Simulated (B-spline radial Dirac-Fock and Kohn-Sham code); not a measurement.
Form factor and incoherent scattering function of Fm²⁷⁺

System: Fm²⁷⁺ in the configuration [Xe] 4f14 5d5.

Input file task.json (cfg lists n, l and occupation; rrms is the nuclear radius in fm):

```json
{"items": [{
  "Z": 100,
  "q": 27,
  "cfg": [[1, 0, 2], [2, 0, 2], [2, 1, 6], [3, 0, 2], [3, 1, 6], [3, 2, 10], [4, 0, 2], [4, 1, 6], [4, 2, 10], [4, 3, 14], [5, 0, 2], [5, 1, 6], [5, 2, 5]],
  "A": 257,
  "rrms": 5.8852,
  "do": ["scatter"],
  "s": [0.0, 0.05, 0.1, 0.15, 0.2, 0.25, 0.3, 0.35, 0.4, 0.45, 0.5, 0.6, 0.7, 0.8, 0.9, 1.0, 1.1, 1.2, 1.4, 1.6, 1.8, 2.0, 2.5, 3.0, 3.5, 4.0, 5.0, 6.0],
  "pz": [0, 0.1, 0.14, 0.2, 0.28, 0.39, 0.55, 0.77, 1.1, 1.5, 2.1, 3.0, 4.2, 5.9, 8.4, 12.0, 16.0, 23.0, 33.0, 46.0, 64.0],
  "hv_scatter": [2000, 5000, 8047.8, 17479.3, 30000, 50000, 100000, 1000000]
}]}
```

Launch: `python xray_run.py task.json out`

The computed values come from an atomic code on a B-spline grid: configuration-average Dirac-Fock orbitals. f₀ is the Fourier transform of the spherical electron density, S the Waller-Hartree incoherent function, and s = sin θ/λ.

```
s (Å⁻¹)      f₀       S
      0  73.000   0.000
   0.05  72.830   0.140
    0.1  72.325   0.554
   0.15  71.499   1.220
    0.2  70.374   2.105
   0.25  68.979   3.170
    0.3  67.349   4.372
   0.35  65.523   5.670
    0.4  63.543   7.026
   0.45  61.448   8.410
    0.5  59.281   9.800
    0.6  54.872  12.542
    0.7  50.564  15.196
    0.8  46.529  17.752
    0.9  42.856  20.201
      1  39.570  22.527
    1.1  36.650  24.708
    1.2  34.050  26.727
    1.4  29.611  30.295
    1.6  25.924  33.368
    1.8  22.825  36.123
      2  20.258  38.673
    2.5  15.893  44.391
      3  13.482  49.226
    3.5  11.789  53.073
      4  10.243  56.008
      5   7.563  60.105
      6   5.879  62.928
```

f₀ starts at the number of electrons, 73, and has fallen to half at s ≈ 1.11 Å⁻¹. The sum of ⟨r²⟩ over the electrons is 9.238 bohr².
